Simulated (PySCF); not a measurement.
The vertical singlet excitations below were computed for one of the candidates. The calculation used TDDFT wB97X-D/def2-SVPD, vertical, gas phase, core orbitals frozen in the response (PySCF). Geometries: GFN2-xTB, one conformer each.

```tsv
state	λ (nm)	f
S1	168.4	0.0085
S2	163.0	0.012
S3	158.5	0.024
S4	157.9	0.0050
S5	155.2	0.016
S6	152.8	0.012
S7	149.7	0.0092
S8	149.1	0.014
```

Problem. Which structure fits? All have the formula C5H9NOSi.
A. `COc1ccn([SiH3])c1`
B. `CO[SiH2]n1cccc1`
C. `N#C[C@@H]1COCC[SiH2]1`
D. `C=C1CN[SiH2]C(=O)C1`
E. `C=C1CN[Si@H]1C(C)=O`

Solution. C. Its S1, at 7.36 eV, is the highest among the candidates; the nearest of the others has S1 at 6.12 eV. S1 is HOMO-1→LUMO+3 (21%), HOMO→LUMO (10%), HOMO→LUMO+3 (9%). Löwdin shares by element: HOMO oxygen 45%, carbon 25% or more (atoms not listed hold the other 30%); LUMO silicon 27%, carbon 18% or more, hydrogen 8% or more (atoms not listed hold the other 48%). At the same level the other candidates give, for their lowest levels:
- `COc1ccn([SiH3])c1`: 217 nm (f 0.003); 209 nm (f 0.063); 200 nm (f 0.020); 193 nm (f 0.008); 190 nm (f 0.063); T1 4.33 eV; HOMO -7.70, LUMO 1.86 eV
- `C=C1CN[Si@H]1C(C)=O`: 380 nm (f 0.002); 242 nm (f 0.004); 215 nm (f 0.011); 203 nm (f 0.030); 201 nm (f 0.004); T1 2.65 eV; HOMO -8.40, LUMO 0.36 eV
- `CO[SiH2]n1cccc1`: 203 nm (f 0.041); 195 nm (f 0.014); 192 nm (f 0.061); 185 nm (f 0.089); 173 nm (f 0.029); T1 4.34 eV; HOMO -8.07, LUMO 1.91 eV
- `C=C1CN[SiH2]C(=O)C1`: 359 nm (f 0.001); 230 nm (f 0.018); 205 nm (f 0.014); 197 nm (f 0.100); 195 nm (f 0.005); T1 2.85 eV; HOMO -8.44, LUMO 0.57 eV
Triplets come from the Tamm–Dancoff approximation.

Run times: 5 timed runs behind this (TDDFT wB97X-D/def2-SVPD; inputs of 17 atoms) took 57 s to 2.1 min of wall time each (median 1.7 min), on one thread of various Arm Neoverse and Intel Xeon processors. The hosts were shared, so the times are rough.
